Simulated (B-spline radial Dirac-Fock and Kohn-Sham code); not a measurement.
## How the binding energies of No¹¹⁺ add up

System: the No¹¹⁺ ion, configuration [Rn] 5f5 (tabulated as the ground configuration, which this calculation does not bear out); nuclear rms radius 5.8989 fm (A = 259).

Input file task.json (cfg lists n, l and occupation; rrms is the nuclear radius in fm):

```json
{"items": [{
  "Z": 102,
  "q": 11,
  "cfg": [[1, 0, 2], [2, 0, 2], [2, 1, 6], [3, 0, 2], [3, 1, 6], [3, 2, 10], [4, 0, 2], [4, 1, 6], [4, 2, 10], [4, 3, 14], [5, 0, 2], [5, 1, 6], [5, 2, 10], [5, 3, 5], [6, 0, 2], [6, 1, 6]],
  "A": 259,
  "rrms": 5.8989,
  "do": ["binding"]
}]}
```

Run with: `python xray_run.py task.json out`

Level of theory: Dirac-Fock energy differences between relaxed states, corrected for Breit and QED terms; an atomic code on a B-spline grid. Electron correlation is not included. Energies are counted from the vacuum level.

All terms are in eV, carry their sign (relaxation lowers the binding energy) and add up to the binding energy; ⟨r⟩ is the mean radius of the orbital in the initial state.

```
  subshell  −ε (Koopmans)  relaxation    Breit      QED  binding energy  ⟨r⟩ (bohr)
    K (1s)       150607.4     -110.86  -693.72  -372.06        149430.8       0.012
   L1 (2s)        29688.0      -64.02   -91.31   -66.07         29466.6       0.048
L2 (2p1/2)        28722.1      -70.83  -151.54    -8.94         28490.8       0.038
L3 (2p3/2)        22231.3      -62.16   -73.37    -9.39         22086.3       0.050
   M1 (3s)         7993.0      -34.69   -18.91   -15.40          7924.0       0.125
M2 (3p1/2)         7549.1      -36.63   -31.65    -2.54          7478.3       0.117
M3 (3p3/2)         6000.5      -31.93   -14.32    -2.63          5951.6       0.138
M4 (3d3/2)         5318.2      -36.08   -13.38     1.00          5269.7       0.118
M5 (3d5/2)         5027.5      -34.62    -8.89     0.31          4984.3       0.124
   N1 (4s)         2364.3      -14.87    -4.63    -4.23          2340.5       0.270
N2 (4p1/2)         2156.0      -15.18    -7.88    -0.58          2132.3       0.267
N3 (4p3/2)         1726.5      -12.83    -3.02    -0.64          1710.0       0.305
N4 (4d3/2)         1400.4      -13.35    -2.45     0.32          1384.9       0.298
N5 (4d5/2)         1324.7      -12.70    -1.32     0.15          1310.8       0.309
N6 (4f5/2)          895.3      -14.00    -0.26     0.33           881.4       0.291
N7 (4f7/2)          874.3      -13.65     0.25     0.25           861.2       0.296
   O1 (5s)          730.6       -4.89    -1.14    -1.14           723.5       0.545
O2 (5p1/2)          640.3       -4.72    -1.92    -0.12           633.5       0.559
O3 (5p3/2)          525.0       -3.70    -0.61    -0.13           520.6       0.633
O4 (5d3/2)          387.9       -3.30    -0.38     0.11           384.4       0.680
O5 (5d5/2)          369.9       -3.05    -0.13     0.07           366.8       0.703
 O6,7 (5f)          215.6       -2.10     0.16     0.08           213.8       0.838
   P1 (6s)          261.6       -0.77    -0.30    -0.31           260.2       1.084
P2 (6p1/2)          225.6       -0.74    -0.47    -0.03           224.4       1.143
P3 (6p3/2)          195.7       -0.49    -0.14    -0.03           195.0       1.285
```

For the deepest level, K (1s), the Breit terms make up -0.464 % of the binding energy, QED -0.249 % and orbital relaxation -0.074 %.

Spin-orbit splittings: 2p 6404.4 eV, 3p 1526.7 eV, 3d 285.4 eV, 4p 422.4 eV, 4d 74.15 eV, 4f 20.24 eV, 5p 112.9 eV, 5d 17.55 eV.

Going to the tabulated ground configuration of the next ion removes an electron from O6,7 (5f), computed at 213.8 eV. NIST lists 216 ± 2.5 eV as the ionisation energy of this species (theoretical), +2.23 eV from the computed value, within the stated uncertainty.
